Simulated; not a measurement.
Values are calculated unless marked as measured or tabulated.
Nd4+, 56 electrons, occupied as [Kr] 4d10 4f4 5s2 5p4 (not the ground configuration). Code: a radial shooting solver on a logarithmic mesh with Libxc functionals. Model: scalar-relativistic Kohn-Sham, TASK exchange with Perdew-Wang LDA correlation, spin-polarised, spherical densities, finite nucleus; open shells are filled with parallel spins first (spin-orbit coupling, left out, can overturn this in heavy ions); meta-GGA in the generalised Kohn-Sham scheme; Fermi nuclear charge, rms radius 4.9123 fm.

Unscreened Slater integrals over Kohn-Sham orbitals (eV). They are taken over the spin-up orbitals.

F0(4f,4f): 25.863
F2(4f,4f): 12.149
F4(4f,4f): 7.5886
F6(4f,4f): 5.4493
F0(4f,5p): 17.912
F2(4f,5p): 6.7466
G2(4f,5p): 3.7934
G4(4f,5p): 2.9213
F0(4f,5s): 19.495
G3(4f,5s): 4.1447
F0(4f,4d): 29.419
F2(4f,4d): 13.907
F4(4f,4d): 8.8257
G1(4f,4d): 16.463
G3(4f,4d): 10.239
G5(4f,4d): 7.2126
F0(5p,5p): 15.295
F2(5p,5p): 8.3272
F0(5p,5s): 16.098
G1(5p,5s): 10.925
F0(5p,4d): 18.952
F2(5p,4d): 5.6008
G1(5p,4d): 1.6441
G3(5p,4d): 1.5995
F0(5s,5s): 17.098
F0(5s,4d): 20.839
G2(5s,4d): 2.3397
F0(4d,4d): 34.550
F2(4d,4d): 17.556
F4(4d,4d): 11.731

Derived for the open shells (J is the average intra-shell exchange parameter used in DFT+U). 4f: F4/F2 = 0.625, F6/F2 = 0.449, J = (286 F2 + 195 F4 + 250 F6)/6435 = 0.9816 eV. 5p: J = F2/5 = 1.665 eV.

Run time: the calculation behind this took 0.27 s of wall time on one thread of Arm Neoverse V2. The host was shared with other jobs, which can slow a run.
